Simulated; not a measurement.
Born–Oppenheimer molecular dynamics of C$_{3}$H$_{11}$NOSi (17 atoms, charge 0, multiplicity 1). It goes on from the last frame of an earlier run, with new velocities.

These are results of RKS BHLYP/STO-3G, not measurements.

```json
{
  "ensemble": "NVT, Nosé–Hoover chain",
  "time step": "0.5 fs",
  "steps asked": "363",
  "set temperature": "500 K",
  "thermostat": "time constant 100 fs, chain length 3",
  "seed": "724813"
}
```

Frames 10 fs apart, positions in Å, forces in eV/Å.

Velocities at 0 fs (Å/ps):

```
C 7.16 -5.19 8.35
C -7.63 4.74 -3.48
Si 0.12 -1.04 -2.41
C 14.61 5.91 3.74
N 2.76 2.74 -5.84
O -7.35 -1.03 6.49
H -15.10 -23.38 11.74
H -26.75 -4.32 8.13
H 5.41 6.51 10.75
H -20.23 5.58 -12.73
H -42.61 0.56 11.01
H -10.56 -12.29 -14.12
H 31.81 -2.66 17.26
H -26.43 -11.65 -26.93
H 20.46 -7.74 -24.46
H -5.95 -13.68 -6.45
H -3.50 5.39 -31.40
```

```xyz
17
Properties=species:S:1:pos:R:3:forces:R:3 time_fs=0 energy_less_start_eV=0.000 T=500
C -1.553 -0.413 -0.423 1.17 -0.23 0.03
C 0.009 -0.461 -0.285 -0.09 -2.65 -0.94
Si 0.393 -1.668 1.122 2.07 -0.11 -0.84
C 0.805 0.843 -0.101 0.51 -0.02 2.87
N 0.535 1.834 -1.113 -1.04 1.20 -2.49
O 0.508 1.337 1.266 -0.64 1.14 -1.38
H -1.729 0.237 -1.232 -1.04 1.06 -1.49
H -2.035 0.004 0.433 -0.49 0.24 1.01
H -2.015 -1.391 -0.676 0.73 0.58 0.36
H 0.301 -0.802 -1.310 0.27 -0.52 1.19
H -0.018 -2.987 0.700 0.52 0.16 0.01
H -0.359 -1.441 2.290 -0.34 0.50 0.51
H 1.860 -1.510 1.410 -1.68 -0.62 -0.21
H 1.919 0.773 -0.115 -0.46 -1.23 -0.11
H -0.423 1.605 -1.494 0.34 0.55 0.24
H 1.145 1.570 -1.935 -0.18 0.44 0.51
H 0.071 2.224 0.998 0.32 -0.49 0.73
17
Properties=species:S:1:pos:R:3:forces:R:3 time_fs=10 energy_less_start_eV=-0.006 T=503
C -1.539 -0.402 -0.357 0.37 -2.67 1.10
C -0.010 -0.478 -0.298 2.09 -0.06 0.01
Si 0.400 -1.680 1.092 -1.10 0.00 0.49
C 0.859 0.858 -0.034 -3.39 -0.52 -2.62
N 0.560 1.886 -1.201 1.32 -0.89 2.32
O 0.444 1.351 1.276 0.37 1.29 -0.71
H -1.967 0.108 -1.164 -0.57 1.39 -1.74
H -2.028 -0.095 0.560 0.20 0.40 0.35
H -1.797 -1.470 -0.492 -0.55 0.69 -0.03
H 0.345 -0.962 -1.244 -0.28 0.81 0.69
H -0.090 -2.961 0.730 0.13 -0.42 -0.27
H -0.403 -1.312 2.214 0.14 0.11 0.21
H 1.752 -1.779 1.496 0.54 0.12 -0.13
H 1.889 0.466 -0.131 0.39 1.05 0.60
H -0.396 1.630 -1.545 0.36 -0.14 -0.27
H 1.253 1.611 -1.947 -0.71 0.09 0.01
H 0.062 2.291 1.074 0.71 -1.26 -0.02
17
Properties=species:S:1:pos:R:3:forces:R:3 time_fs=20 energy_less_start_eV=0.042 T=480
C -1.549 -0.423 -0.306 2.45 -0.88 1.90
C 0.069 -0.504 -0.279 -1.71 -0.86 -2.35
Si 0.389 -1.703 1.081 -1.72 0.46 0.61
C 0.751 0.850 -0.081 1.42 1.55 0.90
N 0.624 1.898 -1.174 -1.12 -0.49 -0.18
O 0.409 1.377 1.242 -1.42 0.96 -0.12
H -1.990 0.163 -1.057 -0.41 1.22 -1.68
H -1.796 0.029 0.661 -0.42 -0.18 -0.22
H -1.991 -1.429 -0.366 0.25 0.32 0.10
H 0.464 -0.914 -1.241 -0.60 0.28 0.69
H 0.007 -2.991 0.637 -0.79 -0.36 0.09
H -0.287 -1.136 2.229 0.06 -0.78 -0.24
H 1.686 -1.899 1.384 2.83 0.07 0.59
H 1.824 0.748 0.101 0.84 -0.91 -1.12
H -0.283 1.675 -1.646 -0.53 0.38 0.34
H 1.248 1.671 -1.989 0.71 -0.28 0.76
H 0.187 2.352 1.057 0.17 -0.49 -0.07
17
Properties=species:S:1:pos:R:3:forces:R:3 time_fs=30 energy_less_start_eV=0.046 T=479
C -1.472 -0.411 -0.246 -0.62 1.64 0.58
C 0.038 -0.543 -0.328 0.52 0.05 1.19
Si 0.402 -1.741 1.088 -1.77 0.37 0.05
C 0.742 0.885 -0.082 -0.93 -2.42 -0.19
N 0.635 1.889 -1.133 0.25 1.02 0.74
O 0.329 1.426 1.189 0.15 -0.97 -0.08
H -1.726 0.216 -1.058 -1.27 0.93 -1.22
H -1.771 0.118 0.675 0.36 -0.20 -0.39
H -2.079 -1.295 -0.291 0.11 -0.98 -0.25
H 0.352 -0.896 -1.339 -0.19 0.06 0.99
H -0.267 -2.960 0.723 0.65 -0.17 -0.03
H -0.261 -1.380 2.347 0.58 0.17 -0.88
H 1.772 -1.779 1.255 1.54 -0.61 0.37
H 1.799 0.619 -0.200 0.79 0.14 1.26
H -0.259 1.938 -1.639 -0.31 -0.47 -0.40
H 1.420 1.617 -1.720 0.04 0.51 -1.78
H 0.380 2.393 0.973 0.08 0.93 0.06
17
Properties=species:S:1:pos:R:3:forces:R:3 time_fs=40 energy_less_start_eV=-0.211 T=614
C -1.477 -0.303 -0.256 -0.28 0.37 1.56
C 0.016 -0.555 -0.278 0.96 0.51 -0.90
Si 0.425 -1.780 1.087 0.80 -0.91 0.97
C 0.766 0.789 -0.079 0.48 2.60 0.26
N 0.661 1.929 -1.123 -1.02 -0.79 1.18
O 0.238 1.470 1.122 -0.67 -1.84 -0.05
H -1.933 0.252 -1.054 0.25 0.64 -0.71
H -1.716 0.180 0.710 -0.22 -0.33 -0.70
H -1.867 -1.281 -0.294 -1.64 -1.38 0.17
H 0.287 -1.025 -1.245 0.12 0.51 0.44
H -0.157 -3.083 0.782 0.20 0.72 0.00
H -0.109 -1.352 2.374 0.24 -0.09 -0.68
H 1.879 -1.992 1.230 -1.07 0.32 -0.21
H 1.825 0.606 0.153 0.59 -0.13 -0.75
H -0.281 1.847 -1.556 -0.39 0.05 0.24
H 1.262 1.883 -1.949 1.30 -0.91 -0.49
H 0.640 2.372 1.026 0.35 0.67 -0.32
17
Properties=species:S:1:pos:R:3:forces:R:3 time_fs=50 energy_less_start_eV=-0.167 T=593
C -1.561 -0.252 -0.256 2.54 2.36 0.76
C 0.040 -0.530 -0.233 -1.11 -0.47 -0.91
Si 0.459 -1.825 1.093 2.50 -0.23 -0.73
C 0.830 0.825 -0.059 -2.33 0.38 -0.01
N 0.675 1.918 -1.104 0.37 -1.15 0.01
O 0.154 1.468 1.048 1.74 0.47 0.89
H -1.836 0.390 -1.105 0.07 -0.31 0.15
H -1.847 0.293 0.666 0.48 -0.12 -0.59
H -2.176 -1.102 -0.255 -0.69 -2.07 -0.43
H 0.364 -0.960 -1.198 -0.45 0.18 0.15
H -0.100 -3.116 0.735 -0.25 0.61 0.36
H 0.057 -1.251 2.326 -0.28 -0.36 0.51
H 1.962 -2.099 1.148 -2.13 0.65 -0.10
H 1.906 0.653 0.058 0.42 -0.14 0.34
H -0.313 1.810 -1.410 -0.25 0.30 -0.24
H 1.221 1.598 -1.924 0.28 -0.05 -0.73
H 0.747 2.297 1.066 -0.91 -0.07 0.57
17
Properties=species:S:1:pos:R:3:forces:R:3 time_fs=60 energy_less_start_eV=-0.024 T=522
C -1.549 -0.199 -0.245 2.32 2.59 -1.09
C -0.009 -0.519 -0.222 0.29 0.44 0.63
Si 0.502 -1.850 1.089 0.92 1.13 -1.78
C 0.802 0.888 -0.028 -1.25 -1.50 -0.55
N 0.716 1.835 -1.140 0.60 0.66 -1.21
O 0.120 1.466 1.040 -1.38 0.92 3.40
H -1.678 0.404 -1.165 -0.37 -0.15 0.61
H -1.824 0.439 0.602 -0.12 -0.54 -0.05
H -2.155 -1.042 -0.376 -1.19 -1.85 0.29
H 0.231 -0.859 -1.241 0.23 -0.26 0.36
H -0.312 -2.989 0.844 0.40 -0.62 -0.37
H 0.117 -1.492 2.377 -0.09 0.66 1.12
H 1.990 -1.989 1.031 -1.61 -0.30 0.03
H 1.861 0.655 0.088 0.78 -0.05 0.46
H -0.287 2.031 -1.341 0.00 -0.25 -0.06
H 1.103 1.341 -1.970 -0.14 0.20 -0.38
H 0.486 2.362 1.382 0.62 -1.07 -1.40
17
Properties=species:S:1:pos:R:3:forces:R:3 time_fs=70 energy_less_start_eV=0.041 T=490
C -1.489 -0.131 -0.279 -1.27 0.19 0.30
C -0.022 -0.489 -0.177 1.19 -0.80 -0.84
Si 0.518 -1.835 1.065 -0.40 0.39 -0.74
C 0.727 0.834 -0.010 -1.25 0.76 0.39
N 0.785 1.780 -1.246 -1.06 -0.24 0.64
O 0.039 1.482 1.162 2.42 1.05 -2.68
H -1.806 0.479 -1.153 0.66 -0.57 0.60
H -1.833 0.355 0.623 0.12 0.67 0.26
H -2.020 -1.043 -0.270 -1.25 -1.39 -0.64
H 0.259 -0.953 -1.127 0.17 0.22 -0.23
H -0.134 -3.047 0.761 -0.67 -0.41 -0.14
H 0.314 -1.534 2.419 -0.22 0.37 0.78
H 1.877 -2.166 0.877 0.68 0.32 -0.14
H 1.738 0.723 0.332 1.58 -0.60 -0.17
H -0.213 2.121 -1.324 0.33 0.07 0.03
H 0.875 1.238 -2.162 0.17 -0.21 1.28
H 0.692 2.275 1.105 -1.21 0.18 1.28
17
Properties=species:S:1:pos:R:3:forces:R:3 time_fs=80 energy_less_start_eV=0.085 T=469
C -1.532 -0.155 -0.258 1.71 0.34 -2.54
C 0.011 -0.512 -0.184 -2.22 0.71 0.32
Si 0.524 -1.821 1.034 -1.58 0.46 0.62
C 0.697 0.853 0.063 -0.34 2.12 -1.01
N 0.808 1.710 -1.270 -0.40 -1.44 1.28
O 0.038 1.520 1.178 -0.66 -1.43 -0.48
H -1.650 0.504 -1.153 -0.11 -0.57 0.83
H -1.760 0.451 0.594 -0.53 0.10 0.89
H -2.196 -0.993 -0.414 -0.25 -0.50 0.42
H 0.402 -0.869 -1.139 -0.39 0.00 -0.20
H -0.164 -3.019 0.691 -0.35 -0.19 0.37
H 0.453 -1.416 2.419 -0.29 -0.25 -0.36
H 1.825 -2.044 0.719 2.40 -0.45 -0.30
H 1.721 0.589 0.223 1.84 0.26 0.89
H -0.089 2.272 -1.396 0.29 -0.89 0.15
H 0.734 0.881 -1.940 -0.15 1.44 -0.18
H 0.464 2.397 1.385 1.02 0.28 -0.69
17
Properties=species:S:1:pos:R:3:forces:R:3 time_fs=90 energy_less_start_eV=0.238 T=394
C -1.536 -0.195 -0.277 -1.29 0.71 -1.03
C -0.059 -0.500 -0.189 2.34 1.00 0.75
Si 0.541 -1.813 0.997 -2.50 0.63 1.99
C 0.761 0.939 0.093 -2.75 -4.64 -0.35
N 0.815 1.602 -1.206 -1.19 2.94 -2.27
O 0.037 1.542 1.159 -0.93 0.28 -0.45
H -1.684 0.500 -1.136 -0.27 -0.64 0.71
H -1.848 0.312 0.605 -0.31 0.90 1.06
H -2.251 -1.028 -0.368 0.83 -0.18 -0.37
H 0.243 -0.766 -1.195 0.44 -0.48 -0.23
H -0.346 -2.960 0.920 0.80 0.04 -0.33
H 0.369 -1.370 2.403 0.37 -0.21 -1.29
H 1.893 -1.968 0.719 1.18 -0.71 -0.21
H 1.769 0.826 0.444 1.55 -0.93 0.10
H -0.076 2.181 -1.282 0.84 -0.24 0.23
H 0.653 0.917 -1.998 0.45 0.10 1.01
H 0.579 2.356 1.280 0.44 1.42 0.67
17
Properties=species:S:1:pos:R:3:forces:R:3 time_fs=100 energy_less_start_eV=0.166 T=436
C -1.591 -0.187 -0.263 1.83 -2.21 -1.49
C -0.013 -0.438 -0.177 -2.44 -1.98 0.19
Si 0.537 -1.799 0.978 0.22 -1.18 2.26
C 0.769 0.787 0.114 -1.86 4.69 -0.46
N 0.816 1.627 -1.185 0.54 0.35 1.00
O 0.023 1.614 1.125 0.49 -1.67 -0.95
H -1.946 0.436 -1.108 0.74 -0.26 0.40
H -1.986 0.220 0.640 -0.42 0.12 1.07
H -1.907 -1.235 -0.455 -0.97 1.04 0.38
H 0.275 -0.847 -1.131 0.25 0.31 -0.94
H -0.173 -3.079 0.913 -0.11 1.03 -0.08
H 0.440 -1.226 2.339 0.12 -0.74 -1.00
H 1.918 -2.250 0.763 -0.71 0.85 -0.12
H 1.765 0.562 0.432 1.58 -0.09 0.41
H -0.087 2.188 -1.176 0.51 -0.81 -0.17
H 0.720 0.899 -1.931 -0.29 0.53 -0.23
H 0.619 2.405 1.299 0.52 0.01 -0.27
17
Properties=species:S:1:pos:R:3:forces:R:3 time_fs=110 energy_less_start_eV=-0.144 T=603
C -1.576 -0.272 -0.235 -1.76 -1.26 -1.37
C -0.067 -0.497 -0.193 0.75 0.89 1.37
Si 0.528 -1.802 0.996 1.65 -1.11 -0.94
C 0.744 0.826 0.120 -2.19 -0.48 -2.58
N 0.856 1.686 -1.127 -0.70 0.73 0.18
O 0.051 1.636 1.051 1.16 1.10 1.46
H -1.813 0.443 -1.034 -0.13 0.04 0.34
H -2.015 0.065 0.688 0.26 0.70 0.73
H -2.191 -1.194 -0.463 1.35 0.87 -0.01
H 0.310 -0.672 -1.180 -0.12 -1.11 -0.92
H -0.315 -2.963 0.803 0.33 0.19 0.42
H 0.545 -1.300 2.334 -0.24 -0.12 0.08
H 1.959 -2.134 0.622 -1.90 0.33 0.51
H 1.733 0.518 0.344 1.99 -0.22 1.10
H -0.115 2.092 -1.127 0.28 0.39 -0.27
H 0.797 1.063 -1.961 0.36 -0.39 -0.14
H 0.766 2.360 1.215 -1.10 -0.55 0.05
```

Of the whole run (182 fs, mean temperature of the second half 494 K): The conserved energy stayed within 0.22 meV per atom of its start (net change -0.048 meV per atom), so the integration is sound. A run of 0.18 ps of so small a system gives no equilibrium averages. Limits of this set-up: minimal basis.

Run time: 19 min on 1 thread of Arm Neoverse V1, on a shared host, peak memory 0.078 GiB.
